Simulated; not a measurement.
Computed with an electronic-structure code on PBE0-D4/def2-TZVP structures; ΔE is electronic, products minus reactants. CCSD(T)/CBS adds triple-zeta CCSD(T) − MP2 to the extrapolated MP2 energy (def2 sets, frozen cores). This one scheme is used for every species. Functionals use def2-TZVPP. B3LYP here is the variant with VWN-RPA as its local correlation; programs differ in this. HSE06 is defined as in plane-wave codes. For Ti outer-core shells are correlated without core-valence functions, which leaves a few kJ/mol of doubt a bond. Scalar relativity is left out up to krypton. One conformer a species, not always the lowest.

Consider the formal exchange of groups at a Ti–N bond: `[NH2][Ti]([OH])([OH])[Cl]` + CH₄ → `[CH3][Ti]([OH])([OH])[Cl]` + NH₃.

`[NH2][Ti]([OH])([OH])[Cl]`:

Cartesian coordinates in Å:
```
N 1.432 0.409 0.042
Ti -0.255 -0.379 0.133
O -0.681 -0.829 -1.537
O -1.448 0.775 0.796
Cl -0.153 -2.141 1.495
H 2.008 0.639 0.840
H 1.944 0.537 -0.820
H -1.452 -0.678 -2.085
H -1.394 1.668 1.136
```

CH₄:

Cartesian coordinates in Å:
```
C 0.000 0.000 0.000
H 0.379 0.467 0.909
H 0.184 0.657 -0.850
H -1.071 -0.174 0.100
H 0.509 -0.950 -0.159
```

`[CH3][Ti]([OH])([OH])[Cl]`:

```xyz
10

C     0.245    1.252    0.755
Ti   -0.380   -0.426   -0.247
O     0.597   -0.484   -1.720
O    -0.052   -1.777    0.863
Cl   -2.538   -0.138   -0.653
H     0.055    2.135    0.139
H    -0.311    1.327    1.694
H     1.315    1.174    0.967
H     0.602   -0.483   -2.676
H     0.468   -2.581    0.878
```

NH₃:

Z-matrix (Å, degrees):
```
N
H 1 1.013
H 1 1.013 2 107.1
H 1 1.013 2 107.1 3 -114.5
```

| level | ΔE (kJ/mol) | difference from CCSD(T)/CBS |
| --- | --- | --- |
| PBE-D4 | 102.5 | 7.5 |
| r2SCAN-D4 | 103.4 | 8.4 |
| B97M-V | 100.9 | 5.9 |
| B3LYP-D4 | 102.5 | 7.5 |
| HSE06-D4 | 97.8 | 2.8 |
| ωB97X-V | 98.2 | 3.2 |
| ωB97M-V | 95.4 | 0.4 |
| BLYP | 106.3 | 11.3 |
| r2SCANh | 101.5 | 6.5 |
| HSE06 | 98.0 | 3.0 |
| LC-ωPBE | 97.6 | 2.6 |
| HF/def2-SVP | 101.9 | 6.9 |
| HF/def2-TZVPP | 97.3 | 2.3 |
| MP2/def2-TZVPP | 100.2 | 5.2 |
| SCS-MP2/def2-TZVPP | 97.6 | 2.6 |
| MP2/CBS(def2) | 96.0 | 1.0 |
| CCSD(T)/CBS | 95.0 | 0 |

Largest T1 diagnostic among the species: 0.024, so the coupled-cluster value is less sure than usual.

From r2SCAN to r2SCAN0 (25 % exact exchange), in def2-TZVPP and without D4, ΔE moves by −4.6 kJ/mol. Leaving LDA and LC-ωPBE aside and taking each functional with its dispersion term where it has one, the values, not all of them listed here, spread over 11.3 kJ/mol, from ωB97M-V to BLYP-D4. At CCSD(T), def2-SVP lies +15.4 kJ/mol from the extrapolated value and def2-TZVPP +4.2 kJ/mol.

CCSD(T)/CBS has its own doubt, a few kJ/mol and more with outer-core shells, so smaller differences from it don't rank the levels.

Wall-clock times of runs on species here (4 to 10 atoms): BLYP-D4/def2-TZVPP single point (4 runs), 0.25 to 3.7 s each on 2 to 4 threads; PBE0-D4/def2-TZVPP single point (4 runs), 0.25 to 6.5 s each on 2 to 4 threads; B3LYP-D4/def2-TZVPP single point (4 runs), 0.4 to 9 s each on 2 to 4 threads; CCSD(T)/def2-SVP single point (4 runs), 0.2 to 14 s each on 2 to 4 threads; wB97M-V/def2-TZVPP single point (4 runs), 0.9 to 20 s each on 2 to 4 threads; PBE0-D4/def2-TZVP vibrational analysis (4 runs), 1.7 s to 2.4 min each on 2 to 4 threads, plus one NVIDIA H100 GPU for one of the runs. They ran on AMD EPYC 7R13 or Arm Neoverse V2 (where recorded). Some hosts and some GPUs were shared, and the program was a development build.
